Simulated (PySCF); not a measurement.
All of these have the formula C4H12OSi2. Method: PySCF, TDDFT B3LYP/def2-SVPD, vertical, gas phase, core orbitals frozen in the response. Geometries: GFN2-xTB; one conformer of each isolated species. Triplets are in the Tamm–Dancoff approximation.

A. `O=CCC[SiH2]C[SiH3]`
B. `C[C@H](O)C1[SiH2]C[SiH2]1`
C. `C[SiH2][SiH2]CCC=O`
D. `O=CCCC[SiH2][SiH3]`

Lowest singlet levels (six at most, fewer where fewer were computed) with oscillator strengths:

1. 6.06 eV (f 0.010); 6.12 eV (f 0.002); 6.64 eV (f 0.010); 6.70 eV (f 0.038); 6.80 eV (f 0.028); 6.98 eV (f 0.014); T1 5.81 eV
2. 4.35 eV (f 0.000); 6.16 eV (f 0.002); 6.59 eV (f 0.004); 6.62 eV (f 0.001); 6.94 eV (f 0.037); 6.98 eV (f 0.001); T1 3.77 eV
3. 4.31 eV (f 0.000); 5.58 eV (f 0.003); 6.17 eV (f 0.000); 6.46 eV (f 0.001); 6.75 eV (f 0.009); 6.92 eV (f 0.001); T1 3.76 eV
4. 4.37 eV (f 0.000); 5.91 eV (f 0.005); 6.35 eV (f 0.005); 6.68 eV (f 0.008); 6.73 eV (f 0.041); 6.91 eV (f 0.027); T1 3.78 eV

Question: Match each spectrum to its molecule.

Answer: 1 = B, 2 = D, 3 = A, 4 = C.
- A: S1 at 4.31 eV, HOMO→LUMO (93%); Löwdin shares by element: HOMO oxygen 44%, carbon 20% or more, silicon 9% or more (atoms not listed hold the other 27%); LUMO carbon 51% or more, oxygen 34%, hydrogen 6% or more; HOMO -7.50 and LUMO -1.46 eV.
- B: S1 at 6.06 eV, HOMO→LUMO (64%), HOMO-1→LUMO (32%); Löwdin shares by element: HOMO oxygen 40%, carbon 26% or more, silicon 8% or more (atoms not listed hold the other 25%); LUMO silicon 32%, carbon 18% or more (atoms not listed hold the other 50%); HOMO -7.37 and LUMO -0.43 eV.
- C: S1 at 4.37 eV, HOMO→LUMO (96%); S1 has the pattern of n→π* at C=O; HOMO -7.33 and LUMO -1.09 eV.
- D: S1 at 4.35 eV, HOMO→LUMO (98%); S1 has the pattern of n→π* at C=O; HOMO -7.37 and LUMO -1.14 eV.
A and C have S1 within 0.06 eV of each other; their strongest listed levels stand at 6.75 eV (f 0.009) and 6.73 eV (f 0.041).
A and D have S1 within 0.05 eV of each other; their strongest listed levels stand at 6.75 eV (f 0.009) and 6.94 eV (f 0.037).
C and D have S1 within 0.02 eV of each other; their strongest listed levels stand at 6.73 eV (f 0.041) and 6.94 eV (f 0.037).

Cost: 4 timed runs behind this (TDDFT B3LYP/def2-SVPD; inputs of 19 atoms) took 1.7 to 1.8 min of wall time each, on one thread of Arm Neoverse N1. The hosts were shared with other jobs.
